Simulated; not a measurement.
The barium ion Ba2+, 54 electrons, occupied as [Xe]. Method: Dirac Kohn-Sham, PBEsol, spin-unpolarised, spherical densities, point nucleus; computed with a radial shooting solver on a logarithmic mesh with Libxc functionals.

Radial electron density D(r) = 4 pi r^2 rho(r):

| r (bohr) | D(r) (e/bohr) |
|---|---|
| 0.002081 | 8.232 |
| 0.002404 | 10.33 |
| 0.002754 | 12.73 |
| 0.00318 | 15.78 |
| 0.003644 | 19.20 |
| 0.004208 | 23.44 |
| 0.004821 | 28.05 |
| 0.005568 | 33.57 |
| 0.006379 | 39.30 |
| 0.007367 | 45.79 |
| 0.00844 | 52.10 |
| 0.009748 | 58.65 |
| 0.01117 | 64.34 |
| 0.0129 | 69.35 |
| 0.01478 | 72.70 |
| 0.01707 | 74.43 |
| 0.01971 | 74.16 |
| 0.02258 | 72.29 |
| 0.02608 | 69.30 |
| 0.02988 | 66.56 |
| 0.0345 | 65.12 |
| 0.03953 | 66.33 |
| 0.04565 | 70.94 |
| 0.0523 | 78.00 |
| 0.0604 | 86.54 |
| 0.0692 | 93.04 |
| 0.07992 | 95.48 |
| 0.09156 | 92.28 |
| 0.1057 | 84.19 |
| 0.1211 | 75.48 |
| 0.1399 | 69.77 |
| 0.1603 | 70.34 |
| 0.1851 | 75.98 |
| 0.2121 | 81.09 |
| 0.2449 | 79.91 |
| 0.2806 | 69.88 |
| 0.3241 | 52.97 |
| 0.3743 | 37.14 |
| 0.4288 | 29.15 |
| 0.4952 | 28.85 |
| 0.5674 | 31.89 |
| 0.6553 | 32.78 |
| 0.7507 | 29.02 |
| 0.867 | 21.82 |
| 0.9933 | 15.13 |
| 1.147 | 10.42 |
| 1.314 | 8.285 |
| 1.518 | 7.200 |
| 1.739 | 6.181 |
| 2.008 | 4.688 |
| 2.301 | 3.111 |
| 2.657 | 1.685 |
| 3.044 | 0.7868 |
| 3.516 | 0.2867 |
| 4.028 | 0.08975 |
| 4.652 | 0.02035 |
| 5.33 | 0.003800 |
| 6.155 | 0.0004608 |

D(r) has 4 maxima, at r = 0.0179, 0.0793, 0.224, 0.630 bohr, and minima at 0.0348, 0.148, 0.461 bohr, inside which lie 2.02, 11.21, 28.95 electrons.

Cost: the run behind this took 0.12 s of wall time on one thread of Arm Neoverse V2. The host was shared with other jobs.
